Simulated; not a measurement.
Results of a calculation; reference values are marked as such.
Np17+, 76 electrons, occupied as [Xe] 4f14 5d7.75 6p0.25 (fractional occupations, a model configuration). Code: a radial shooting solver on a logarithmic mesh with Libxc functionals. Model: scalar-relativistic Kohn-Sham, OLYP, spin-polarised, spherical densities, point nucleus; open shells are filled with parallel spins first (spin-orbit coupling, left out, can overturn this in heavy ions).

Local quantities along the radius. ELF = 1/(1 + alpha^2) is the electron localisation function; alpha = (tau - tau_W)/tau_unif compares the Pauli kinetic energy density with that of the uniform gas (summed over spins); r v_xc is r times the local exchange-correlation potential of spin up (hartree bohr); -r V(r) is the screened charge that the Kohn-Sham potential of spin up presents (atomic units); s = |grad rho|/(2 (3 pi^2)^(1/3) rho^(4/3)) is the reduced gradient. tau is taken from the large components.

r (bohr),ELF,alpha,r v_xc,-r V(r),s
0.0008225,1.000,0.01887,-0.1391,92.51,1.049
0.001088,1.000,0.02140,-0.1555,92.32,0.9099
0.001452,0.999,0.02516,-0.1832,92.08,0.8037
0.001921,0.999,0.03065,-0.2189,91.77,0.7305
0.002562,0.998,0.03955,-0.2634,91.35,0.6817
0.003389,0.997,0.05407,-0.3129,90.82,0.6578
0.004485,0.994,0.08007,-0.3664,90.13,0.6558
0.005981,0.983,0.1328,-0.4216,89.22,0.6761
0.007914,0.944,0.2428,-0.4684,88.08,0.7132
0.01056,0.801,0.4977,-0.4989,86.60,0.7480
0.01397,0.510,0.9792,-0.5065,84.78,0.7119
0.01848,0.337,1.403,-0.5397,82.55,0.5246
0.02465,0.445,1.117,-0.6623,79.79,0.3140
0.03261,0.678,0.6884,-0.7955,76.52,0.2949
0.04349,0.735,0.6002,-0.9067,72.49,0.4001
0.05755,0.523,0.9542,-0.9323,67.89,0.4746
0.07614,0.353,1.354,-0.9794,62.66,0.3118
0.1016,0.595,0.8259,-1.161,56.71,0.2110
0.1344,0.690,0.6705,-1.284,50.47,0.3701
0.1792,0.360,1.333,-1.206,43.75,0.4256
0.2371,0.458,1.087,-1.361,37.34,0.1562
0.3138,0.718,0.6271,-1.549,31.33,0.2994
0.4185,0.500,1.001,-1.414,26.22,0.5513
0.5537,0.343,1.384,-1.287,22.53,0.3961
0.7385,0.706,0.6456,-1.407,20.06,0.4559
0.9771,0.595,0.8252,-1.212,18.62,0.9940
1.293,0.139,2.492,-0.5871,17.65,2.247
1.724,0.016,7.943,-0.6529,17.66,5.144
2.282,0.003,18.00,-0.4918,17.49,15.48
3.043,0.000,168.8,-0.1208,17.12,88.23

On this mesh the ELF has minima near r = 0.018, 0.076, 0.21, 0.48 bohr, which separate the shells, and maxima near 0.038 (0.74), 0.12 (0.69), 0.31 (0.72), 0.85 (0.71).

Cost: the run behind this took 0.3 s of wall time on one thread of Arm Neoverse V2. The host was shared with other jobs.
